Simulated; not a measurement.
An input meant for the cluster HfS₂⁺ (charge 1, doublet; atoms displaced at random, 0.03 Å in each coordinate).

```yaml
crystal:
  periodic: [false, false, false]
  atoms:
    - {symbol: Hf, position_ang: [2.403472, -0.060921, -0.075877]}
    - {symbol: S, position_ang: [-1.283173, -3.245383, 1.334003]}
    - {symbol: S, position_ang: [-1.077698, 3.269870, -1.080016]}
basis:
  gaussian: {orbitals: def2-mTZVPP}
total_charge: 1
magnetization: {spin_polarized: true, initial_magnetization: 1}
hamiltonian: {xc: {name: PBE}}
scf: {omitted_lower_state_checks: [starts]}
output: {forces: true}
```

```sh
$ dft run in.yaml --threads 4 --pin off --events-out ev --progress --plain --max-ram 3916MiB
```

Shortened log:

```
Functional definition: PBE
824 factors; their error is unknown
mean field evaluation 1: about -22893.8139 eV, gradient 5.1e1 eV
mean field evaluation 2: about -21944.5863 eV, gradient 2.5e2 eV
mean field evaluation 4: about -22125.9640 eV, gradient 2.3e2 eV
mean field evaluation 8: about -22949.5616 eV, gradient 3.5e0 eV
mean field evaluation 16: about -22951.5695 eV, gradient 6.0e0 eV
mean field evaluation 32: about -22952.3428 eV, gradient 6.9e-2 eV
mean field -22952.34389298 eV, -843.4830804096 hartree, gradient 3.0e-10 eV, S^2 3.325058; 0 other end points of the search recorded, 0 dependent functions left out
reference -22952.34394326 eV, -843.4830822571 hartree; 22, 21 occupied and 68, 69 virtual orbitals, 824 factors
Total energy: -22952.34394326 eV, -843.4830822571 hartree
Atom 0 at     2.403472    -0.060921    -0.075877 Å, force    -0.189176     0.034893    -0.000726 eV/Å
Atom 1 at    -1.283173    -3.245383     1.334003 Å, force     0.080291     0.070439    -0.031105 eV/Å
Atom 2 at    -1.077698     3.269870    -1.080016 Å, force     0.108886    -0.105332     0.031832 eV/Å
Dipole moment:     0.394507    -0.139904     0.024999 e Å
Checks for a lower state left out: starts
```

Task: What is wrong with this run?

Result: The geometry is stretched to more than twice its size. The calculation finished and met its thresholds. The result belongs to that input, not to the species as meant. The charge 1 doublet is spin-contaminated (final ⟨S²⟩ up to 3.33, 0.75 for a pure state).

Time and hardware: the calculation behind this (3 atoms in its input) took 11 s (wall time) on 4 threads of Arm Neoverse V2. The host was shared, and the program was a development build.
